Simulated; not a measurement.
Reactions of `N[SiH2]BF`.

Gas-phase electronic energies from the program, PBE0-D4/def2-TZVP geometries. CBS: MP2 limit from def2 TZ/QZ plus the TZ coupled-cluster correction, frozen cores. This one scheme is used for every species. Elements past krypton have def2 core potentials. For I outer-core shells are correlated without core-valence functions, which leaves a few kJ/mol of doubt a bond. Each species was taken in one conformer, which may not be the lowest.

(1) Order these by ΔE at CCSD(T)/CBS, lowest first. (Best estimate.)
A. `N[SiH2]BF` + HI → `N[SiH2]I` + `BF`
B. `N[SiH2]BF` + `O[SiH](O)S` → `N[SiH2][SiH](O)S` + `OBF`
C. `N[SiH2]BF` + `NCBCl` → `N[SiH2]CBCl` + `NBF`
D. `N[SiH2]BF` + `[SiH3][SiH]1BN1` → `N[SiH]([SiH3])BF` + `B1N[SiH2]1`
E. `N[SiH2]BF` + `O[SiH2]O` → `O[SiH2]OBF` + `N[SiH3]`
F. `N[SiH2]BF` + H₂S → `FB[SiH2]S` + NH₃
G. `N[SiH2]BF` + `C[SiH](Cl)I` → `FB[SiH3]` + `NC[SiH](Cl)I`
H. `N[SiH2]BF` + `C=C(F)BCl` → `C=C(F)[SiH2]N` + `FBBCl`

Largest T1 diagnostic: 0.015, for `[SiH3][SiH]1BN1`.

## Answers

(1) C (-274.4 kJ/mol), E (-178.9 kJ/mol), A (-133.9 kJ/mol), B (-67.4 kJ/mol), F (-17.7 kJ/mol), D (+1.2 kJ/mol), H (+17.4 kJ/mol), G (+137.9 kJ/mol).

Wall-clock times of runs on species here (2 to 12 atoms): PBE0-D4/def2-TZVP relaxation (25 runs), 0.6 s to 1.8 min each; PBE0-D4/def2-TZVP vibrational analysis (21 runs), 2.1 s to 3.1 min each. They ran on 2 to 4 threads of various AMD EPYC, Arm Neoverse and Intel Xeon processors (where recorded). Some hosts were shared with other jobs. The program was a development build.
